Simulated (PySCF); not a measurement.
Computed spectra and the visible range. Vertical TDDFT excitations of isolated species (PySCF; the level stands beside each; core orbitals frozen in the response), one conformer each, no solvent.

1. `C1[C@@H](C(=S)S1)CO`
2. `CC(C)=S`
3. `c1(c(F)cccc1)C=O`
4. `O=C1C=CC(=O)C1[SiH3]`
5. `FC(F)CF`
6. `O=Cc1cccc(F)c1`
7. `CCC1OCOCO1`

Task: For which of them does the calculation put a singlet between 380 and 750 nm?

Result: 1, 2 and 4.

1. (B3LYP/def2-SVPD on a GFN2-xTB geometry) 442 nm (f 0.000); 284 nm (f 0.082); 262 nm (f 0.095); 253 nm (f 0.001); 238 nm (f 0.033). S1 lies in the visible range (380 to 750 nm), at 442 nm, dark in the vertical dipole picture (f under 0.0005); light of that wavelength is blue, and its complementary colour is yellow; a Tamm–Dancoff triplet lies at 509 nm, without intensity as long as spin–orbit coupling is left out.
2. (CAM-B3LYP/def2-SVPD on a GFN2-xTB geometry) 481 nm (f 0.000); 213 nm (f 0.282); 208 nm (f 0.069); 191 nm (f 0.000); 187 nm (f 0.013). S1 lies in the visible range (380 to 750 nm), at 481 nm, dark in the vertical dipole picture (f under 0.0005); light of that wavelength is blue to green-blue, and its complementary colour is yellow to orange; a Tamm–Dancoff triplet lies at 585 nm, without intensity as long as spin–orbit coupling is left out.
3. (CAM-B3LYP/def2-SVPD on a GFN2-xTB geometry) 326 nm (f 0.000); 254 nm (f 0.052); 227 nm (f 0.240); 186 nm (f 0.213); 184 nm (f 0.000).
4. (PBE0/def2-SVPD on a GFN2-xTB geometry) 414 nm (f 0.000); 335 nm (f 0.001); 234 nm (f 0.002); 225 nm (f 0.016); 213 nm (f 0.244). S1 lies in the visible range (380 to 750 nm), at 414 nm, dark in the vertical dipole picture (f under 0.0005); light of that wavelength is violet, and its complementary colour is yellow-green; a Tamm–Dancoff triplet lies at 484 nm, without intensity as long as spin–orbit coupling is left out.
5. (PBE0/def2-SVPD on a GFN2-xTB geometry) 135 nm (f 0.014); 130 nm (f 0.005); 129 nm (f 0.006); 123 nm (f 0.051); 122 nm (f 0.018).
6. (wB97X-D/def2-SVPD on a GFN2-xTB geometry) 321 nm (f 0.000); 255 nm (f 0.045); 226 nm (f 0.207); 188 nm (f 0.401); 184 nm (f 0.001).
7. (PBE0/def2-SVPD on a PBE0-D3(BJ)/def2-SVP geometry) 158 nm (f 0.067); 152 nm (f 0.003); 152 nm (f 0.001); 149 nm (f 0.035); 147 nm (f 0.111).

Wall-clock times: TDDFT B3LYP/def2-SVPD (13 atoms), 30 s; TDDFT CAM-B3LYP/def2-SVPD (2 runs, 10 to 14 atoms), 14 to 62 s each; TDDFT wB97X-D/def2-SVPD (14 atoms), 80 s; TDDFT PBE0/def2-SVPD (3 runs, 8 to 18 atoms), 9.2 s to 4.8 min each. They ran on one thread of Arm Neoverse N1 or Arm Neoverse V1 (where recorded). Each time covers all that its run computed. Some hosts were shared with other jobs.
